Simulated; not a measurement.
Q: Coulomb parameter of the 4d shell of the rhodium ion Rh3+ in the model configuration [Kr] 4d5 5p1, as a second difference U = [E(n + 1) + E(n - 1) - 2 E(n)] / (1)^2 with all orbitals relaxed. "Bare": the charge of the atom changes with n. "Screened": the 5p shell takes up the change at fixed total charge, which measures U(4d,4d) + U(5p,5p) - 2 U(4d,5p). Method: scalar-relativistic Kohn-Sham, r2SCAN, spin-unpolarised, spherical densities, finite nucleus; meta-GGA in the generalised Kohn-Sham scheme; Fermi nuclear charge, rms radius 4.4945 fm; computed with a radial shooting solver on a logarithmic mesh with Libxc functionals. Estimate both.

A: U(bare) = 14.649 eV, U(screened by 5p) = 2.775 eV, against the Slater integral F0(4d,4d) = 18.621 eV with frozen orbitals.

Cost: 5 timed runs behind this took 0.08 to 0.09 s of wall time each (median 0.09 s), on one thread (processor not recorded).
